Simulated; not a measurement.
Reactions of C2H4BClO (`O=CCBCl`).

Program: an electronic-structure code. Geometries: PBE0-D4/def2-TZVP. ΔE: electronic, gas phase. CCSD(T)/CBS adds triple-zeta CCSD(T) − MP2 to the extrapolated MP2 energy (def2 sets, frozen cores). This one scheme is used for every species. DFT in def2-TZVPP. For Se outer-core shells are correlated without core-valence functions, which leaves a few kJ/mol of doubt a bond. Scalar relativity is left out up to krypton. Each species was taken in one conformer, which may not be the lowest.

| reaction | CCSD(T)/CBS(def2) (eV) |
| --- | --- |
| `O=CCBCl` + H₂S → `SBCl` + `CC=O` | ? |
| `O=CCBCl` + `CCNC` → `CCN(C)BCl` + `CC=O` | ? |
| `O=CCBCl` + `O[SiH3]` → `[SiH3]OBCl` + `CC=O` | -1.41 |
| `O=CCBCl` + `[SiH3][SeH]` → `[SiH3][Se]BCl` + `CC=O` | -0.71 |
| `O=CCBCl` + H₂O → `O=CCO` + `BCl` | 0.99 |
| `O=CCBCl` + `C[SeH]` → `C[Se]BCl` + `CC=O` | -0.80 |

Fill in the missing values. (Estimate.)

The calculation gave: `O=CCBCl` + H₂S → `SBCl` + `CC=O`: -0.78 eV; `O=CCBCl` + `CCNC` → `CCN(C)BCl` + `CC=O`: -1.50 eV.

Largest T1 diagnostic: 0.014, for `O=CCBCl`.

Wall-clock times of runs on species here: PBE0-D4/def2-TZVP vibrational analysis (13 runs), 0.8 s to 3.2 min each. They ran on 2 to 4 threads of Arm Neoverse V1 or Arm Neoverse V2 (where recorded). Some shared hosts; development build.
